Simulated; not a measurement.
Consider the formal exchange of groups at a B–B bond: `BB[SiH2]O` + `[ZnH2]` → `O[SiH2][BH][ZnH]` + BH₃.

Program: an electronic-structure code. Geometries: PBE0-D4/def2-TZVP. ΔE: electronic, gas phase. CCSD(T)/CBS adds triple-zeta CCSD(T) − MP2 to the extrapolated MP2 energy (def2 sets, frozen cores). This one scheme is used for every species. DFT in def2-TZVPP. B3LYP here is the variant with VWN-RPA as its local correlation; programs differ in this. Scalar relativity is left out up to krypton. One conformer a species, not always the lowest. Close contacts that the SMILES don't draw, and that count in the energies: H···B 1.34 Å in `BB[SiH2]O`.

```json
{"level": "B3LYP-D4", "ΔE (kcal/mol)": "7.2", "difference from CCSD(T)/CBS": "-2.2"}
{"level": "r2SCAN", "ΔE (kcal/mol)": "15.2", "difference from CCSD(T)/CBS": "5.8"}
{"level": "CCSD/def2-TZVPP", "ΔE (kcal/mol)": "5.1", "difference from CCSD(T)/CBS": "-4.3"}
{"level": "CCSD(T)/def2-TZVPP", "ΔE (kcal/mol)": "8.4", "difference from CCSD(T)/CBS": "-1.0"}
{"level": "HF/def2-QZVPP", "ΔE (kcal/mol)": "-10.8", "difference from CCSD(T)/CBS": "-20.2"}
{"level": "MP2/def2-QZVPP", "ΔE (kcal/mol)": "11.9", "difference from CCSD(T)/CBS": "2.5"}
{"level": "SCS-MP2/def2-QZVPP", "ΔE (kcal/mol)": "6.8", "difference from CCSD(T)/CBS": "-2.6"}
{"level": "HF/CBS(def2)", "ΔE (kcal/mol)": "-10.8", "difference from CCSD(T)/CBS": "-20.2"}
{"level": "MP2/CBS(def2)", "ΔE (kcal/mol)": "12.3", "difference from CCSD(T)/CBS": "2.9"}
{"level": "CCSD/CBS(def2)", "ΔE (kcal/mol)": "6.2", "difference from CCSD(T)/CBS": "-3.2"}
{"level": "CCSD(T)/CBS", "ΔE (kcal/mol)": "9.4", "difference from CCSD(T)/CBS": "0"}
```

Largest T1 diagnostic among the species: 0.016.

In def2-TZVPP, CCSD(T) changes the Hartree–Fock value by +19.4 kcal/mol (the triples alone add +3.3 kcal/mol) and MP2 changes it by +22.3 kcal/mol. From PBE to PBE0 (25 % exact exchange), in def2-TZVPP and without D4, ΔE moves by −3.4 kcal/mol.

CCSD(T)/CBS has its own doubt, a few kJ/mol, so smaller differences from it don't rank the levels.

Wall-clock times of runs on species here (3 to 10 atoms): PBE0-D4/def2-TZVPP single point (4 runs), 0.45 to 2.8 s each on 2 to 4 threads; B3LYP-D4/def2-TZVPP single point (4 runs), 0.55 to 4.5 s each on 2 to 4 threads; CCSD(T)/def2-QZVPP single point, 4.6 s on 2 threads; MP2/def2-QZVPP single point, 19 s on 2 threads; PBE0-D4/def2-TZVP relaxation (4 runs), 2 to 44 s each on 2 to 4 threads; CCSD(T)/def2-TZVPP single point (2 runs), 0.85 to 65 s each on 2 threads. The processor was Arm Neoverse V2 (where recorded). Some hosts were shared, and the program was a development build.
